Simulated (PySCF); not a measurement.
The numbers are results of PBE-D3(BJ)/def2-TZVP // B3LYP-D3(BJ)/def2-SVP (PySCF), not measurements. Isolated molecules, 0 K electronic values unless said otherwise. One relaxed conformer stands for a flexible species; it need not be the lowest. Excitations are Tamm–Dancoff values on a coarser integration grid. The basis has no diffuse functions, so Rydberg states are missing or too high.

Reference species (SMILES): `C[N](C)[In]([Br])[N](C)C` (C–N–In–Br torsion 174°, Br–In–N–C torsion -11°) (neutral, multiplicity 1).

```yaml
S1 excitation (TDA): 2.60 eV
T1 excitation (TDA): 2.19 eV
```

Changed species: `[Br][In]([Br])[Br]` (0 of 3 Br replaced by N(CH3)2; the reference has 2 of 3 Br replaced by N(CH3)2).

### Question
Predict the effect on the S1 excitation (TDA) and T1 excitation (TDA).

### Answer
the S1 excitation (TDA) goes up by 0.91 eV, to 3.51 eV; the T1 excitation (TDA) rises by 1.04 eV, to 3.23 eV.
